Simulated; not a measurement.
Problem. Species: U84+. Configuration: [He] 2s2 2p4. All-electron calculation, Dirac Kohn-Sham, LB94 model potential, spin-unpolarised, spherical densities, finite nucleus; open shells fill j = l - 1/2 first; Fermi nuclear charge, rms radius 5.8571 fm. Program: a radial shooting solver on a logarithmic mesh with Libxc functionals. Some entries of the table are withheld. Estimate them.

orbital,occ.,eigenvalue (eV),<r^2> (bohr^2)
1s1/2,2,-125847.3,0.0002605
2s1/2,2,-30681.97,(1)
2p1/2,2,(2),0.002514
2p3/2,2,(3),0.003580

Solution. 
(1) 2s1/2 <r^2> (bohr^2): 0.003691
(2) 2p1/2 eigenvalue (eV): -30171.21
(3) 2p3/2 eigenvalue (eV): -26114.28

The calculation behind this took 0.07 s on one thread (processor not recorded).
